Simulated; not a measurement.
Reactions of `NC(O)O[SiH3]`.

Gas-phase electronic energies from the program, PBE0-D4/def2-TZVP geometries. CCSD(T)/CBS is the MP2 limit (def2-TZVPP, def2-QZVPP) plus CCSD(T) − MP2 in def2-TZVPP, frozen cores. This one scheme is used for every species. def2 core potentials past Kr. For Br, Ga, In, Mg outer-core shells are correlated without core-valence functions, which leaves a few kJ/mol of doubt a bond. Scalar relativity is left out up to krypton. One conformer a species, not always the lowest.

(1) Order these by ΔE at CCSD(T)/CBS, lowest first. (Estimate.)
A. `NC(O)O[SiH3]` + `NN[SiH3]` → `NN([SiH3])[SiH3]` + `NC(O)O`
B. `NC(O)O[SiH3]` + `SS` → `NC(O)SS` + `O[SiH3]`
C. `NC(O)O[SiH3]` + `[F][GaH][F]` → `[F][Ga]([F])[SiH3]` + `NC(O)O`
D. `NC(O)O[SiH3]` + `[OH][InH][Br]` → `[SiH3][O][InH][Br]` + `NC(O)O`
E. `NC(O)O[SiH3]` + `[OH][Mg][SH]` → `[SiH3][O][Mg][SH]` + `NC(O)O`
F. `NC(O)O[SiH3]` + H₂O → `OC(O)O[SiH3]` + NH₃

Largest T1 diagnostic: 0.015, for `[F][Ga]([F])[SiH3]`.

## Answers

(1) E (-0.42 eV), D (-0.27 eV), B (-0.14 eV), F (0.00 eV), A (+0.28 eV), C (+0.53 eV).

Wall times of runs on species here (3 to 12 atoms): PBE0-D4/def2-TZVPP single point (16 runs), 0.2 to 14 s each; PBE0-D4/def2-TZVP vibrational analysis (14 runs), 0.8 s to 6.7 min each. They ran on 2 to 4 threads of various AMD EPYC, Arm Neoverse and Intel Xeon processors (where recorded). Some hosts were shared, and the program was a development build.
